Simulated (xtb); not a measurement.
Relaxation of H9Si4 (intended: SMILES [SiH2][SiH2][SiH2][SiH3]; all coordinates scaled by 0.88). Method: GFN2-xTB in xtb 6.7.1.

```bash
xtb start.xyz --gfn 2 --chrg 0 --uhf 1 --ohess vtight --cycles 600 --iterations 500
```

```xyz
13

Si    -0.936644     2.403785    -1.083054
Si    -0.937899     0.467486    -0.570262
Si     0.849719    -0.262673     0.103236
Si     0.809359    -1.887956     1.324589
H      0.015315     2.847230    -1.838761
H     -1.989589     3.036307    -1.473411
H     -1.828821     0.340799     0.370571
H     -1.387116    -0.347058    -1.482536
H      1.609888    -0.488309    -0.922592
H      1.449935     0.717931     0.703484
H      1.297332    -1.640289     2.492930
H     -0.404465    -2.281729     1.512470
H      1.452947    -2.905517     0.863200
```

Output:

```
   -------------------------------------------------
          |                Calculation Setup                |
           -------------------------------------------------

          program call               : xtb start.xyz --gfn 2 --chrg 0 --uhf 1 --ohess vtight --cycles 600 --iterations 500
          coordinate file            : start.xyz


           -------------------------------------------------
          |                 G F N 2 - x T B                 |
           -------------------------------------------------

        Reference                      10.1021/acs.jctc.8b01176
      * Hamiltonian:
        H0-scaling (s, p, d)           1.850000    2.230000    2.230000
        zeta-weighting                 0.500000
      * Dispersion:
        s8                             2.700000
        a1                             0.520000
        a2                             5.000000
        s9                             5.000000
      * Repulsion:
        kExp                           1.500000    1.000000
        rExp                           1.000000
      * Coulomb:
        alpha                          2.000000
        third order                    shell-resolved
        anisotropic                    true
        a3                             3.000000
        a5                             4.000000
        cn-shift                       1.200000
        cn-exp                         4.000000
        max-rad                        5.000000


          ...................................................
          :                      SETUP                      :
          :.................................................:
          :  # basis functions                  49          :
          :  # atomic orbitals                  45          :
          :  # shells                           21          :
          :  # electrons                        25          :
          :  max. iterations                   500          :
          :  Hamiltonian                  GFN2-xTB          :
          :  restarted?                      false          :
          :  GBSA solvation                  false          :
          :  PC potential                    false          :
          :  electronic temp.          300.0000000     K    :
          :  accuracy                    1.0000000          :
          :  -> integral cutoff          0.2500000E+02      :
          :  -> integral neglect         0.1000000E-07      :
          :  -> SCF convergence          0.1000000E-05 Eh   :
          :  -> wf. convergence          0.1000000E-03 e    :
          :  Broyden damping             0.4000000          :
          :  net charge                          0          :
          :  unpaired electrons                  1          :
          ...................................................

 iter      E             dE          RMSdq      gap      omega  full diag
   1    -11.5477197 -0.115477E+02  0.541E+00    2.83       0.0  T
   2    -11.6468538 -0.991342E-01  0.409E+00    2.19       1.0  T
   3    -11.6510151 -0.416127E-02  0.253E+00    2.40       1.0  T
   4    -11.6508770  0.138142E-03  0.117E+00    2.32       1.0  T
   5    -11.6520518 -0.117482E-02  0.489E-01    2.39       1.0  T
   6    -11.6520888 -0.370369E-04  0.368E-01    2.39       1.0  T
   7    -11.6521267 -0.378986E-04  0.165E-01    2.41       1.0  T
   8    -11.6521480 -0.212345E-04  0.987E-02    2.42       1.0  T
   9    -11.6521538 -0.579698E-05  0.315E-02    2.43       1.0  T
  10    -11.6521545 -0.693262E-06  0.109E-02    2.43       2.5  T
  11    -11.6521545 -0.840080E-07  0.507E-03    2.43       5.5  T
  12    -11.6521545 -0.114788E-07  0.161E-03    2.43      17.2  T
  13    -11.6521545 -0.157193E-08  0.516E-04    2.43      53.8  T
  14    -11.6521545 -0.268161E-09  0.194E-04    2.43     143.3  T

   *** convergence criteria satisfied after 14 iterations ***

         #    Occupation            Energy/Eh            Energy/eV
      -------------------------------------------------------------
         1        2.0000           -0.8308738             -22.6092
       ...           ...                  ...                  ...
         7        2.0000           -0.4483602             -12.2005
         8        2.0000           -0.4456144             -12.1258
         9        2.0000           -0.4394543             -11.9582
        10        2.0000           -0.4078137             -11.0972
        11        2.0000           -0.3979675             -10.8292
        12        2.0000           -0.3657097              -9.9515
        13        1.0000           -0.3026060              -8.2343 (HOMO)
        14                         -0.2132240              -5.8021 (LUMO)
        15                         -0.2106430              -5.7319
        16                         -0.1849670              -5.0332
        17                         -0.1808149              -4.9202
        18                         -0.1802222              -4.9041
[...]
                xx          xy          yy          xz          yz          zz
 q only:        0.048      -2.027       1.332       1.646       0.068      -1.380
  q+dip:        0.265       1.352      -0.669       0.773       2.459       0.404
   full:        1.086       1.800      -1.568       0.439       3.700       0.482

           -------------------------------------------------
          |                Geometry Summary                 |
           -------------------------------------------------

      molecular mass/u    :      121.4134616
   center of mass at/Å    :       -0.1298130       0.1899991      -0.0816597
  moments of inertia/u·Å² :        0.5345792E+02   0.6600213E+03   0.6916182E+03
rotational constants/cm⁻¹ :        0.3153440E+00   0.2554104E-01   0.2437419E-01

 * 12 selected distances

     #   Z          #   Z                                           value/Å
     1  14 Si       2  14 Si                                      2.2791961
     2  14 Si       3  14 Si                                      2.3290529 (max)
     3  14 Si       4  14 Si                                      2.3147193
     1  14 Si       5   1 H                                       1.4680030
     1  14 Si       6   1 H                                       1.4679466
     2  14 Si       7   1 H                                       1.4769956
     2  14 Si       8   1 H                                       1.4770430
     3  14 Si       9   1 H                                       1.4765860
     3  14 Si      10   1 H                                       1.4768119
     4  14 Si      11   1 H                                       1.4662618
     4  14 Si      12   1 H                                       1.4662540 (min)
     4  14 Si      13   1 H                                       1.4663657

 * 2 distinct bonds (by element types)

   Z      Z             #   av. dist./Å        max./Å        min./Å
   1 H   14 Si          9     1.4713631     1.4770430     1.4662540
  14 Si  14 Si          3     2.3076561     2.3290529     2.2791961

           -------------------------------------------------
          |               Frequency Printout                |
           -------------------------------------------------
 projected vibrational frequencies (cm⁻¹)
eigval :       -0.00    -0.00    -0.00     0.00     0.00     0.00
eigval :       20.16    37.22    62.41   100.01   109.09   288.74
eigval :      325.81   365.52   389.66   394.37   436.32   454.39
eigval :      480.17   527.06   577.65   600.80   612.83   685.51
eigval :      781.40   811.31   822.66   826.62   830.44   845.56
eigval :     2095.58  2099.95  2116.56  2121.13  2198.74  2199.99
eigval :     2220.70  2225.79  2228.17
 reduced masses (amu)
   1: 24.44   2: 25.22   3: 16.55   4: 25.83   5: 25.60   6: 25.37   7: 20.31   8:  3.40
   9: 23.53  10:  3.18  11: 24.29  12:  2.56  13:  3.88  14: 20.51  15:  5.11  16:  4.51
  17: 10.73  18:  7.16  19: 25.05  20: 25.24  21:  2.27  22:  3.68  23:  1.49  24:  4.24
  25:  3.25  26:  1.93  27:  2.17  28:  1.80  29:  2.29  30:  2.00  31:  2.00  32:  1.60
  33:  2.05  34:  1.68  35:  1.69  36:  2.09  37:  2.07  38:  2.10  39:  1.38
 IR intensities (km·mol⁻¹)
   1:  0.02   2:  0.01   3:  0.04   4:  0.01   5:  0.00   6:  0.01   7:  0.01   8:  0.01
   9:  1.36  10:  0.42  11:  0.78  12: 48.09  13:  0.22  14:  2.49  15: 22.29  16: 34.17
  17:  9.30  18:  8.89  19:  3.48  20:  7.84  21:  3.30  22:******  23:  2.04  24:  0.22
  25:599.23  26: 53.84  27:534.44  28:121.34  29: 77.87  30: 99.87  31: 81.27  32: 34.41
  33:538.08  34:288.88  35:189.40  36:508.52  37:446.28  38:579.72  39:137.59
 Raman intensities (Ä⁴*amu⁻¹)
   1:  0.00   2:  0.00   3:  0.00   4:  0.00   5:  0.00   6:  0.00   7:  0.00   8:  0.00
Molecule has no symmetry elements
It seems to be the C1 point group
   9:  0.00  10:  0.00  11:  0.00  12:  0.00  13:  0.00  14:  0.00  15:  0.00  16:  0.00
  17:  0.00  18:  0.00  19:  0.00  20:  0.00  21:  0.00  22:  0.00  23:  0.00  24:  0.00
  25:  0.00  26:  0.00  27:  0.00  28:  0.00  29:  0.00  30:  0.00  31:  0.00  32:  0.00
  33:  0.00  34:  0.00  35:  0.00  36:  0.00  37:  0.00  38:  0.00  39:  0.00
 output can be read by thermo (or use thermo option).
 writing <g98.out> molden fake output.
 recommended (thermochemical) frequency scaling factor: 1.0
           -------------------------------------------------
          |             Thermodynamic Functions             |
           -------------------------------------------------

c1  symmetry found (for desy threshold:  0.10E+00) used in thermo

          ...................................................
          :                      SETUP                      :
          :.................................................:
          :  # frequencies                          33      :
          :  # imaginary freq.                       0      :
          :  linear?                             false      :
          :  only rotor calc.                    false      :
          :  symmetry                               c1      :
          :  rotational number                       1      :
          :  scaling factor                  1.0000000      :
          :  rotor cutoff                   50.0000000 cm⁻¹ :
          :  imag. cutoff                  -20.0000000 cm⁻¹ :
          :.................................................:

    mode    ω/cm⁻¹     T·S(HO)/kcal·mol⁻¹    T·S(FR)/kcal·mol⁻¹   T·S(vib)
   ------------------------------------------------------------------------
       1     20.16    -1.97332 (  2.57%)    -1.32513 ( 97.43%)    -1.34182
       2     37.22    -1.61049 ( 23.50%)    -1.14368 ( 76.50%)    -1.25338
       3     62.41    -1.30571 ( 70.83%)    -0.99069 ( 29.17%)    -1.21381
       4    100.01    -1.02985 ( 94.12%)    -0.85108 (  5.88%)    -1.01934
       5    109.09    -0.97945 ( 95.77%)    -0.82535 (  4.23%)    -0.97293
       6    288.74    -0.44166 ( 99.91%)    -0.53705 (  0.09%)    -0.44174
   ------------------------------------------------------------------------

   temp. (K)  partition function   enthalpy   heat capacity  entropy
                                   cal/mol     cal/K/mol   cal/K/mol   J/K/mol
 298.15  VIB  0.969E+04             4925.505     28.534     31.080
         ROT  0.377E+06              888.752      2.981     28.499
         INT  0.366E+10             5814.257     31.515     59.580
         TR   0.129E+28             1481.254      4.968     40.278
         TOT                        7295.5109    36.4829    99.8578   417.8050

       T/K    H(0)-H(T)+PV         H(T)/Eh          T*S/Eh         G(T)/Eh
   ------------------------------------------------------------------------
    298.15    0.116261E-01    0.820040E-01    0.474457E-01    0.345584E-01
   ------------------------------------------------------------------------

         :::::::::::::::::::::::::::::::::::::::::::::::::::::
         ::                  THERMODYNAMIC                  ::
         :::::::::::::::::::::::::::::::::::::::::::::::::::::
         :: total free energy         -11.379110197015 Eh   ::
         ::.................................................::
         :: total energy              -11.413668572841 Eh   ::
         :: zero point energy           0.070377896337 Eh   ::
         :: G(RRHO) w/o ZPVE           -0.035819520512 Eh   ::
         :: G(RRHO) contrib.            0.034558375825 Eh   ::
         :::::::::::::::::::::::::::::::::::::::::::::::::::::

optimized geometry written to: xtbopt.xyz


           -------------------------------------------------
          | TOTAL ENERGY              -11.413668572841 Eh   |
          | TOTAL ENTHALPY            -11.331664539798 Eh   |
          | TOTAL FREE ENERGY         -11.379110197015 Eh   |
          | GRADIENT NORM               0.000373077590 Eh/α |
          | HOMO-LUMO GAP               1.923622870663 eV   |
           -------------------------------------------------
```

xtb reports convergence, with a final gradient norm of 0.00037 Eh/bohr and no imaginary frequencies: the compressed start relaxes to a local minimum with the intended bonds intact.
